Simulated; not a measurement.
Reactions of `BCS[SiH](F)Cl`.

Program: an electronic-structure code. Geometries: PBE0-D4/def2-TZVP. ΔE: electronic, gas phase. CBS: MP2 limit from def2 TZ/QZ plus the TZ coupled-cluster correction, frozen cores. This one scheme is used for every species. DFT in def2-TZVPP. For Ge outer-core shells are correlated without core-valence functions, which leaves a few kJ/mol of doubt a bond. Scalar relativity is left out up to krypton. One conformer a species, not always the lowest. Close contacts that the SMILES don't draw, and that count in the energies: S···B 2.11 Å in `BCS[SiH](F)Cl`.

```json
{"reaction": "`BCS[SiH](F)Cl` + `C1=CC1` → `BC1=CC1` + `CS[SiH](F)Cl`", "CCSD/CBS(def2) (kJ/mol)": "-35", "ωB97X-V (kJ/mol)": "-34", "CCSD(T)/CBS(def2) (kJ/mol)": "-35"}
{"reaction": "`BCS[SiH](F)Cl` + `CC(O)[SiH3]` → `BOC(C)[SiH3]` + `CS[SiH](F)Cl`", "CCSD/CBS(def2) (kJ/mol)": "-131", "ωB97X-V (kJ/mol)": "-130", "CCSD(T)/CBS(def2) (kJ/mol)": "-125"}
{"reaction": "`BCS[SiH](F)Cl` + `[F][GeH2][SiH2][SiH3]` → `F[SiH](Cl)[SiH2][SiH3]` + `BC[S][GeH2][F]`", "CCSD/CBS(def2) (kJ/mol)": "46", "ωB97X-V (kJ/mol)": "47", "CCSD(T)/CBS(def2) (kJ/mol)": "54"}
{"reaction": "`BCS[SiH](F)Cl` + `F[SiH2]N[SiH3]` → `BN([SiH3])[SiH2]F` + `CS[SiH](F)Cl`", "CCSD/CBS(def2) (kJ/mol)": "-99", "ωB97X-V (kJ/mol)": "-96", "CCSD(T)/CBS(def2) (kJ/mol)": "-93"}
```

Largest T1 diagnostic: 0.013, for `BOC(C)[SiH3]`.

Wall times of runs on species here (7 to 14 atoms): PBE0-D4/def2-TZVPP single point (11 runs), 0.3 to 6 s each on 2 to 4 threads; CCSD(T)/def2-TZVPP single point (11 runs), 1.8 s to 6.4 min each on 2 to 4 threads, plus one NVIDIA H100 GPU for one of the runs. They ran on various AMD EPYC, Arm Neoverse and Intel Xeon processors. The hosts and some GPUs were shared, so the times are rough. The program was a development build.
